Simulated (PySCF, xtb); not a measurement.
Ga(F)2(Cl)(NH3) (ClF2GaH3N), SMILES N.[F][Ga]([F])[Cl] (of its parts, which are bonded in the computed structure), neutral, multiplicity 1.

Harmonic wavenumbers (cm⁻¹) from GFN2-xTB (xtb) at its own minimum, in rising order: 57, 68, 108, 129, 132, 173, 288, 367, 448, 449, 473, 498, 1201, 1448, 1456, 3312, 3364, 3379.

Task: What does PBE-D3(BJ)/def2-SVP run with PySCF give at its own minimum? (Estimate from the structure and the level; the computed values follow.)

Result: 100, 107, 138, 147, 178, 192, 391, 399, 613, 616, 655, 696, 1142, 1561, 1565, 3378, 3509, 3513. Paired by order, the mean absolute difference is 93 cm⁻¹ and the zero-point energies are 24.8 and 27.0 kcal/mol.
